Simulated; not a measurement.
Reactions of C$_{2}$H$_{4}$BFS, SMILES `C=C(F)BS`.

Gas-phase electronic energies from the program, PBE0-D4/def2-TZVP geometries. CBS: MP2 limit from def2 TZ/QZ plus the TZ coupled-cluster correction, frozen cores. This one scheme is used for every species, atoms too. No spin–orbit coupling; open shells (•) take unrestricted orbitals. Spin–orbit coupling would lower the free atoms: a little for B, C, F, S. def2 core potentials past Kr. For Sn outer-core shells are correlated without core-valence functions, so the limit isn't a true one: a few kJ/mol of doubt a bond, and 10 to 20 or more in all where bonds break to atoms. One conformer a species, not always the lowest.

```
                                                 reaction  CCSD(T)/CBS(def2) (kJ/mol)
                `C=C(F)BS` + SiH₄ → `C=C(F)B[SiH3]` + H₂S                         112
                      `C=C(F)BS` + CH₄ → `C=C(F)BC` + H₂S                          95
   `C=C(F)BS` + `[NH2][SnH3]` → `C=C(F)[NH][SnH3]` + `BS`                          37
                     `C=C(F)BS` + CH₃SH → `CSBS` + `C=CF`                         -56
 `C=C(F)BS` + `[OH][AlH][Cl]` → `SB[O][AlH][Cl]` + `C=CF`                           ?
    `C=C(F)BS` + `C[SiH2]BCl` → `C=C(F)BCl` + `C[SiH2]BS`                           ?
                  `C=C(F)BS` → B• + 2 C• + F• + 4 H• + S•                        3509
`C=C(F)BS` + `CC(O)O[SiH3]` → `[SiH3]OBS` + `C=C(F)C(C)O`                        -123
  `C=C(F)BS` + `[SiH3][SiH3]` → `[SiH3][SiH2]BS` + `C=CF`                          27
                `C=C(F)BS` + `COCS` → `COBS` + `C=C(F)CS`                           ?
```

Question: Fill in the missing values. (Estimate.)

Answer: The calculation gave: `C=C(F)BS` + `[OH][AlH][Cl]` → `SB[O][AlH][Cl]` + `C=CF`: -96.0 kJ/mol; `C=C(F)BS` + `C[SiH2]BCl` → `C=C(F)BCl` + `C[SiH2]BS`: -9.8 kJ/mol; `C=C(F)BS` + `COCS` → `COBS` + `C=C(F)CS`: -143.9 kJ/mol.

Largest T1 diagnostic: 0.016, for `[SiH3][SiH2]BS`.

Wall times of runs on species here (3 to 13 atoms): PBE0-D4/def2-TZVP relaxation (25 runs), 0.6 s to 2.7 min each; PBE0-D4/def2-TZVP vibrational analysis (20 runs), 1.7 s to 3.9 min each. They ran on 2 to 4 threads of various AMD EPYC, Arm Neoverse and Intel Xeon processors (where recorded). Some hosts were shared, and the program was a development build.
